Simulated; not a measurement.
Program: an electronic-structure code. Geometries: PBE0-D4/def2-TZVP. ΔE: electronic, gas phase. CCSD(T)/CBS is the MP2 limit (def2-TZVPP, def2-QZVPP) plus CCSD(T) − MP2 in def2-TZVPP, frozen cores. This one scheme is used for every species, atoms too. No spin–orbit coupling; open shells (•) take unrestricted orbitals. Spin–orbit coupling would lower the free atoms: a little for C, S. Scalar relativity is left out up to krypton. Each species was taken in one conformer, which may not be the lowest.

Reaction (atomization): `[CH3][Zn][CH2]S` → 2 C• + 6 H• + S• + Zn (atom)

`[CH3][Zn][CH2]S`:

```xyz
10

C    -1.741   -0.781    1.016
Zn   -0.159    0.124    0.359
C     1.414    0.994   -0.399
S     1.605    0.477   -2.134
H    -1.492   -1.767    1.417
H    -2.217   -0.204    1.813
H    -2.472   -0.918    0.215
H     2.350    0.854    0.143
H     1.233    2.071   -0.455
H     1.480   -0.851   -1.975
```

| species | MP2/CBS(def2) energy (Eh) |
| --- | --- |
| `[CH3][Zn][CH2]S` | -2255.82719 |
| C• | -37.76950 |
| H• | -0.50000 |
| S• | -397.65134 |
| Zn (atom) | -1778.40401 |

Work out ΔE.

ΔE = 6 × (-0.50000) + 2 × (-37.76950) + (-397.65134) + (-1778.40401) − (-2255.82719) = 1.23284 Eh = +3236.8 kJ/mol. CCSD(T)/CBS gives +3196.7 kJ/mol.

Largest T1 diagnostic among the species: 0.017.

In def2-TZVPP, CCSD(T) changes the Hartree–Fock value by +792.9 kJ/mol (the triples alone add +46.2 kJ/mol) and MP2 by +833.0 kJ/mol; breaking electron pairs costs correlation energy, which Hartree–Fock lacks. From PBE to PBE0 (25 % exact exchange), in def2-TZVPP and without D4, ΔE moves by −34.5 kJ/mol: exact exchange takes away binding that semilocal exchange gives to molecules. The D4 term adds +28.3 kJ/mol with B3LYP and +14.7 kJ/mol with PBE0; it sums over pairs of atoms, weighted by their polarisabilities, and B3LYP, whose exchange is more repulsive, gets the larger term.

B3LYP here is the variant with VWN-RPA as its local correlation; programs differ in this.

For atomizations the MP2-based limit and the directly extrapolated one differ by several kJ/mol either way, and by 10 to 25 for some Ge, Se and Sn compounds, so smaller differences from it don't rank the levels.

Wall-clock times of runs on species here (10 atoms): PBE0-D4/def2-TZVPP single point, 3.2 s; PBE0-D4/def2-TZVP relaxation, 22 s. They ran on 4 threads of AMD EPYC 7B13. The hosts were shared with other jobs. The program was a development build.
